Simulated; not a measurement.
PBE against B3LYP (VWN5) for TeCl4, multiplicity 1. Each level is taken at its own relaxed geometries (where no basis is named, def2-TZVP with def2 ECPs; DFT functionals carry a dispersion term only where D3 is named).

The structure compared is the lowest at B3LYP (VWN5) among those that both levels reach and that pass the checks made (modes over 15 cm⁻¹, clear bonding, no singlet with degenerate open orbitals and, where defined, T1 under 0.022 for singlets or 0.03 for open shells and <S²> within 0.1 of the pure value). Its geometry at B3LYP (VWN5):

```xyz
5

Te    -0.0113     0.0212     0.5827
Cl     1.0602    -1.4852    -0.8344
Cl     1.9946     1.4621     0.6024
Cl    -1.0254     1.4194    -0.9803
Cl    -2.0182    -1.4175     0.6296
```
Charge 0, spin multiplicity 1.

```csv
quantity,PBE,B3LYP (VWN5),PBE − B3LYP (VWN5)
shortest Cl–Te bond (Å),2.338,2.329,+0.009
longest Cl–Te bond (Å),2.466,2.470,-0.004
highest mode (cm⁻¹),357,367,-10
harmonic zero-point energy (kcal/mol),2.66,2.74,-0.08
```

The ab initio and DFT runs are restricted. Only some starts were tried; other isomers or loose complexes may lie lower. Modes are matched by rank, not by symmetry. 

B3LYP (VWN5) is itself an approximate functional, so these are differences between two approximations. Differences are taken before rounding.
Bonds are judged by distance (1.2 times the sum of covalent radii, 1.32 for bridging hydrogen, 1.5 where pieces are held stiffly; atoms across a flat four-ring of two O, N, S or halogen bridges, and doubly bridged s-block atoms, are not joined).
